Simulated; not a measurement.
A set of 12 reactions (ligand exchange), with CCSD(T)/CBS values in kJ/mol:

```
                                                                       reaction      ΔE
                                       `[SiH3][SbH2]` + HI → `[SbH2][I]` + SiH₄   -57.8
                     `[NH2][In]([NH2])[Br]` + H₂S → `[NH2][In]([SH])[Br]` + NH₃   -82.1
`F[SiH]([SeH])O[SiH3]` + `OB(O)[SiH3]` → `OB([SiH3])O[SiH3]` + `O[SiH](F)[SeH]`     1.3
                               `COB(S)O[SiH3]` + CH₃OH → `COB(S)OC` + `O[SiH3]`    -2.5
            `[OH][Hf]([OH])([OH])[OH]` + HCl → `[OH][Hf]([OH])([OH])[Cl]` + H₂O   -48.6
                      `CB[CH2][SbH2]` + `NC=[Se]` → `CBNC=[Se]` + `[CH3][SbH2]`   -79.6
                               `BCCl` + `N[SiH2][TeH]` → `B[Te][SiH2]N` + `CCl`   -74.8
                `[CH3][AlH][CH2]F` + `O[SiH2]O` → `[CH3][AlH][O][SiH2]O` + `CF`  -191.8
                  `C/N=C(\C)[SiH3]` + `N[SiH2]S` → `N[SiH2]S[SiH3]` + `C/C=N/C`   -89.8
               `[CH3][Ge]([F])([F])[Cl]` + HCl → `[F][Ge]([F])([Cl])[Cl]` + CH₄   -49.2
                              `[PH2][GaH2]` + `N[SiH3]` → `[SiH3]NP` + `[GaH3]`    71.7
            `O[SiH](O)[O][GeH3]` + `CC(=O)O` → `CC(=O)[O][GeH3]` + `O[SiH](O)O`     3.0
```

Computed with an electronic-structure code on PBE0-D4/def2-TZVP structures; ΔE is electronic, products minus reactants. CCSD(T)/CBS adds triple-zeta CCSD(T) − MP2 to the extrapolated MP2 energy (def2 sets, frozen cores). This one scheme is used for every species. Double bonds are as drawn, so ΔE can hold a change between cis and trans. Functionals use def2-TZVPP. B3LYP here is the variant with VWN-RPA as its local correlation; programs differ in this. def2 core potentials past Kr. For Br, Ga, Ge, Hf, I, In, Sb, Se, Te outer-core shells are correlated without core-valence functions, which leaves a few kJ/mol of doubt a bond. Scalar relativity is left out up to krypton. Each species was taken in one conformer, which may not be the lowest.

(1) Give the mean, mean absolute and largest difference (level minus CCSD(T)/CBS, kJ/mol) for: r2SCAN-D4, PBE0-D4, B3LYP-D4, B2PLYP, PBE, r2SCAN, PBE0, SCS-MP2/def2-TZVPP, CCSD/def2-TZVPP, CCSD(T)/def2-TZVPP, HF/def2-QZVPP, MP2/def2-QZVPP, SCS-MP2/def2-QZVPP, HF/CBS(def2). (Estimate.)

The largest T1 diagnostic in the set is 0.017, for `CBNC=[Se]` (customary mark 0.02).

CCSD(T)/CBS is a level of theory with its own doubt, and the functionals carry their triple-zeta basis error, so these figures describe this set and don't rank the functionals.

Results:

(1) The program gave:
```csv
level,mean,mean absolute,largest
r2SCAN-D4,-0.7,3.2,-9.8
PBE0-D4,0.4,4.3,9.2
B3LYP-D4,-0.6,3.1,-7.6
B2PLYP,-1.1,2.6,-7.5
PBE,2.0,4.7,18.6
r2SCAN,-0.6,3.3,-10.1
PBE0,0.6,4.3,10.7
SCS-MP2/def2-TZVPP,-1.7,2.9,-8.2
CCSD/def2-TZVPP,0.5,2.9,8.5
CCSD(T)/def2-TZVPP,0.3,2.2,9.8
HF/def2-QZVPP,-5.0,11.7,21.4
MP2/def2-QZVPP,-2.0,2.5,-5.7
SCS-MP2/def2-QZVPP,-2.0,3.0,-7.4
HF/CBS(def2),-5.1,11.8,21.5
```

Wall-clock times of runs on species here (2 to 14 atoms): PBE0-D4/def2-TZVPP single point (47 runs), 0.2 to 7.5 s each on 2 to 4 threads, plus one NVIDIA H100 GPU for 2 of the runs; r2SCAN-D4/def2-TZVPP single point (47 runs), 0.45 to 28 s each on 2 to 4 threads, plus one NVIDIA H100 GPU for 2 of the runs; CCSD(T)/def2-QZVPP single point (13 runs), 0.95 to 87 s each on 2 to 4 threads, plus one NVIDIA H100 GPU for one of the runs; MP2/def2-QZVPP single point (34 runs), 4.3 to 43 s each on 2 to 4 threads, plus one NVIDIA H100 GPU for 3 of the runs; CCSD(T)/def2-TZVPP single point (47 runs), 0.25 s to 5 min each on 2 to 4 threads, plus one NVIDIA H100 GPU for 3 of the runs; PBE0-D4/def2-TZVP vibrational analysis (40 runs), 0.8 s to 7.5 min each on 2 to 4 threads. They ran on various AMD EPYC, Arm Neoverse and Intel Xeon processors (where recorded). Some hosts and some GPUs were shared, and the program was a development build.
